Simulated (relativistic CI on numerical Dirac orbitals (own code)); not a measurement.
Computed by Dirac-Coulomb-Breit CI, KLI orbitals optimised for each configuration, model QED, unscaled Slater integrals (own radial code, finite nucleus).

The strongest absorption lines from the ground level of an ion, among the configurations computed and to levels below about 1300 eV (vacuum wavelength in nm, gf): 0.99241 (1.5), 0.99546 (0.73), 2.5005 (4.7), 2.5081 (1.2), 2.5306 (8.1), 2.5364 (4.8), 3.1475 (0.96), 3.1493 (1.2).

(1) Which ion is it?
A. Lr LIX
B. Cf LIV
C. Hs LXIV
D. Nh LXIX

## Answers

(1) A. Lr LIX has 45 electrons and the ground level 4s2.4p6.4d9 2D_5/2; the strongest line goes to 4s2.4p6.4d8.4f 2F°_7/2. The pattern of lines fixes the number of electrons, and along that sequence the line energies rise steadily with the charge (about as its square where n changes within one kind of shell, about linearly where n is kept but much faster in heavy ions where fine structure, which grows about as Z⁴, sets the gap, and irregularly where shells cross), which fixes Z. Configurations outside the model, such as inner-shell arrays, can give stronger lines. At this charge energies of transitions that change n are usually good to better than 1 %, and those within a shell (Δn = 0) to a few per cent.

LS names give the leading component of a level, which can be under half, so a name can repeat, a term be missing and a line seem to break the LS rules.

The run behind this needed 0.8 s (wall time) on one thread of Arm Neoverse V1. The host was shared with other jobs.
